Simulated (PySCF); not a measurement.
Several species in one continuum solvent.

Level: PBE0/def2-SVPD in PySCF, non-relativistic, each on one gas-phase PBE0-D3(BJ)/def2-SVP geometry that isn't relaxed in the solvent. The solvent is an IEF-PCM continuum (cavity from Bondi-type radii × 1.2). Specific hydrogen bonds and non-electrostatic terms are outside this model. Spin–orbit coupling is left out although an atom past zinc is present.

Task: Order them by E(solvent) − E(gas) in chloroform (ε = 4.711), most negative first (kJ/mol).
A. `[CH2:1]=[CH:2][P@@:3]1(=[N:4][SiH3:5])[CH2:6][C@H:7]1[CH3:8]` with C1–C2–P3–N4 0°
B. `[O:1]=[C:2]([F:3])[c:4]1[cH:5][cH:6][c:7]([Br:8])[cH:9][cH:10]1` with O1–C2–C4–C5 -1°
C. `[F:1][C:2]([F:3])([F:4])[C:5]([F:6])([F:7])[C:8]1=[N:9][CH2:10]1` with C2–C5–C8–N9 -5°
D. indene, `C1=Cc2ccccc2C1`

Result: A (-18.1), B (-15.2), D (-10.5), C (-9.4).

```
                     SMILES  charge  ΔE (kJ/mol)  polarisation term (kJ/mol)  HOMO shift (eV)  dipole gas (D)  dipole solvent (D)  atoms  lowest singlet, gas (eV)  lowest singlet, solvent (eV)
C=C[P@@]1(=N[SiH3])C[C@H]1C       0        -18.1                       -20.8            -0.02            4.44                5.48     20                      4.60                          4.82
         O=C(F)c1ccc(Br)cc1       0        -15.2                       -16.8            +0.15            2.55                3.01     14                      4.91                          4.78
             C1=Cc2ccccc2C1       0        -10.5                       -11.6            -0.03            0.75                1.04     17                      4.85                          4.85
      FC(F)(F)C(F)(F)C1=NC1       0         -9.4                       -10.6            +0.12            1.88                2.28     12                      5.11                          5.09
```

The polarisation term is half the interaction of the solute with the induced surface charges. Singlets are vertical TDDFT energies (frozen core, non-equilibrium response), the lowest in each medium.

Timing: 8 timed runs behind this (TDDFT PBE0/def2-SVPD; inputs of 12 to 20 atoms) needed 48 s to 3.2 min of wall time each (median 68 s), on one thread of various Arm Neoverse and Intel Xeon processors (where recorded). Some hosts were shared with other jobs.
